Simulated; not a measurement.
The multiplicity was assumed; other spin states weren't computed.

Cartesian coordinates (Å):
```xyz
25

Cr    -0.0001     0.0000     0.0085
C      1.2158    -0.0037     1.8051
H      2.3072    -0.0063     1.8000
C      0.3803     1.1524     1.8068
H      0.7202     2.1896     1.8038
C     -0.9773     0.7149     1.8088
H     -1.8588     1.3585     1.8072
C     -0.9808    -0.7115     1.8082
H     -1.8654    -1.3508     1.8062
C      0.3746    -1.1556     1.8060
H      0.7094    -2.1945     1.8023
C      1.6279     0.0013    -1.3881
H      2.7071     0.0017    -1.1928
C      1.0133     1.2755    -1.3906
H      1.6853     2.1195    -1.1927
C     -0.3652     1.5894    -1.3909
H     -0.6052     2.6408    -1.1909
C     -1.4705     0.7073    -1.3852
H     -2.4423     1.1753    -1.1867
C     -1.4699    -0.7076    -1.3857
H     -2.4413    -1.1767    -1.1877
C     -0.3637    -1.5886    -1.3922
H     -0.6027    -2.6405    -1.1931
C      1.0145    -1.2735    -1.3917
H      1.6872    -2.1170    -1.1945
```
Charge 0, multiplicity 1.

Problem. Predict the HOMO–LUMO gap, dipole moment, total energy, HOMO and charge on the central atom (Mulliken) from the program with PBE0-D3(BJ)/def2-TZVP // r2SCAN-D4/def2-SVP.

Solution. 
```yaml
HOMO–LUMO gap: 4.55 eV
dipole_moment: 0.57 D
total_energy: -1508.3937 Ha
HOMO: -4.95 eV
charge on the central atom (Mulliken): 0.21 e
```
